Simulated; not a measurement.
Results at the PBE0-D4/def2-TZVP geometry: size of the dipole moment (PBE/def2-TZVPP) 2.01 D; LUMO energy (B3LYP/def2-TZVPP) -0.85 eV; size of the dipole moment (B3LYP/def2-TZVPP) 2.02 D.

Each molecule was computed in one conformer, which needn't be the lowest.

Problem. Which molecule gave them?
A. `C[CH](C)[AlH][Cl]`
B. `O=C=[N][AlH][F]`
C. `C[CH2][Al]([OH])[O]C`
D. `C[CH2][Al]([CH3])[Cl]`

Solution. D. The others give `O=C=[N][AlH][F]`: 1.54, -1.55, 1.67; `C[CH2][Al]([OH])[O]C`: 1.15, -0.26, 1.25; `C[CH](C)[AlH][Cl]`: 1.81, -1.42, 1.83.

B3LYP here is the variant with VWN-RPA as its local correlation; programs differ in this.

Wall-clock times of runs on species here: PBE0-D4/def2-TZVP vibrational analysis (4 runs), 80 s to 3.1 min each. They ran on 2 to 4 threads of AMD EPYC 7R13 or AMD EPYC 9R45 (where recorded), plus one NVIDIA H100 GPU for one of the runs. Some shared hosts and GPUs; development build.
